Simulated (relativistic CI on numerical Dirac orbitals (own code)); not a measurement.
# Radial parameters of Rg⁷²⁺

These numbers are calculated, not measured: Dirac-Coulomb-Breit CI, orbitals from a KLI potential per configuration, QED by a radiative potential, unscaled Slater integrals (own radial code, finite nucleus).

Slater integrals F^k, G^k are unscaled and averaged over j, outside the closed core [Ar] 3d10; ζ comes from projecting the Hamiltonian with its Breit term on Σ l·s of the shell.

- 4s²4p⁶4d³: F^2(4d,4d) = 419250, F^4(4d,4d) = 285550, ζ(4d) = 494670 cm⁻¹; <r>(4d) = 0.2357, <r^2>(4d) = 0.06377 (bohr units).
- 4s²4p⁶4d²4f: F^2(4d,4d) = 419060, F^4(4d,4d) = 285420, ζ(4d) = 494280, F^2(4d,4f) = 425530, F^4(4d,4f) = 274770, G^1(4d,4f) = 398440, G^3(4d,4f) = 285490, G^5(4d,4f) = 213100, ζ(4f) = 112090 cm⁻¹; <r>(4d) = 0.2358, <r^2>(4d) = 0.06384, <r>(4f) = 0.2145, <r^2>(4f) = 0.05174 (bohr units).
- 4s²4p⁵4d⁴: ζ(4p) = 4.6443e+06, F^2(4d,4d) = 419230, F^4(4d,4d) = 285530, F^2(4p,4d) = 417850, G^1(4p,4d) = 508370, G^3(4p,4d) = 325930, ζ(4d) = 493930 cm⁻¹; <r>(4p) = 0.2332, <r^2>(4p) = 0.06221, <r>(4d) = 0.2357, <r^2>(4d) = 0.06377 (bohr units).

(1) Give the Racah parameters of the d shell in 4s²4p⁶4d³.

Averages of the first 10 configurations, taken without configuration mixing, which lowers the lowest level and can move excited configurations by several eV; other configurations of the list can lie among them:

```csv
Configuration,Parity,States,Average energy above the lowest level (eV)
4s²4p⁶4d³,even,120,279.8
4s²4p⁶4d²4f,odd,630,731.5
4s²4p⁵4d⁴,odd,1260,981.1
4s4p⁶4d⁴,even,420,1794.3
4s4p⁶4d³4f,odd,3360,2241.9
4s²4p⁶4d4f5s,odd,280,2165.6
4s²4p⁶4d²5s,even,90,1715.1
4s²4p⁶4d²5p,odd,270,2080.9
4s²4p⁶4d²5d,even,450,2410.2
4s²4p⁵4d³5s,odd,1440,2413.7
```

## Answers

(1) B = F²/49 − 5F⁴/441 = 5319 cm⁻¹ and C = 35F⁴/441 = 22663 cm⁻¹.

Time and hardware: the calculation behind this took 1.2 s of wall time on one thread of Intel Xeon 6975P-C (Granite Rapids). The host was shared with other jobs.
